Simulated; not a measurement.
Input (B2GP-PLYP/def2-TZVPD):

Input:
```yaml
crystal:
  periodic: [false, false, false]
  atoms:
    - {symbol: C, position_ang: [-1.62716027, -0.87471533, -0.43949625]}
    - {symbol: C, position_ang: [-0.57353451, 0.00802121, 0.12689650]}
    - {symbol: C, position_ang: [-0.53645204, 1.38087954, -0.54835076]}
    - {symbol: C, position_ang: [0.78895513, -0.68169206, 0.08006063]}
    - {symbol: O, position_ang: [1.71962932, 0.10202203, 0.82206675]}
    - {symbol: H, position_ang: [-1.62221708, -1.93992186, -0.24724397]}
    - {symbol: H, position_ang: [-2.48313190, -0.45703705, -0.95115441]}
    - {symbol: H, position_ang: [-0.78463246, 0.16815656, 1.19819426]}
    - {symbol: H, position_ang: [-0.31951801, 1.27708729, -1.61452577]}
    - {symbol: H, position_ang: [0.23222438, 2.00899091, -0.10070274]}
    - {symbol: H, position_ang: [-1.49849042, 1.88658288, -0.44826622]}
    - {symbol: H, position_ang: [0.70359063, -1.68737252, 0.50963518]}
    - {symbol: H, position_ang: [1.10849164, -0.78415328, -0.96475719]}
    - {symbol: H, position_ang: [2.59579868, -0.28346948, 0.72762606]}
basis:
  gaussian:
    orbitals: def2-TZVPD
hamiltonian:
  xc: {name: B2GP-PLYP}
magnetization: {spin_polarized: true, initial_magnetization: 1}
correlation: {electrons: outside_noble_gas}
```

Output:

```
Functional definition: B2GP-PLYP
integrals: 0.69 GiB planned
1876 factors; integrals over basis functions are off by at most 1.1e-3 eV
0.41 GiB of the device are held for the grids
1.35 GiB of device memory are held for the factors and their scratch space
mean field: 2.48 GiB planned
mean field evaluation 1: about -6319.8672 eV, gradient 3.6e1 eV
mean field evaluation 2: about -6319.9074 eV, gradient 3.6e1 eV
mean field evaluation 4: about -6325.6136 eV, gradient 3.8e0 eV
mean field evaluation 8: about -6325.6827 eV, gradient 3.7e-1 eV
mean field evaluation 16: about -6325.6842 eV, gradient 1.1e-3 eV
mean field -6325.68420314 eV, -232.4646067626 hartree, gradient 4.7e-6 eV, S^2 0.757674; 0 other end points of the search recorded, 0 dependent functions left out
5 core orbitals not correlated
reference -6325.68434845 eV, -232.4646121026 hartree; 16, 15 occupied and 248, 249 virtual orbitals, 1876 factors
second order -27.85360682 eV of doubles, -0.00000000 eV of singles
Total energy: -6335.71164690 eV, -232.8331085240 hartree
```

It need not be the lowest isomer of its formula.
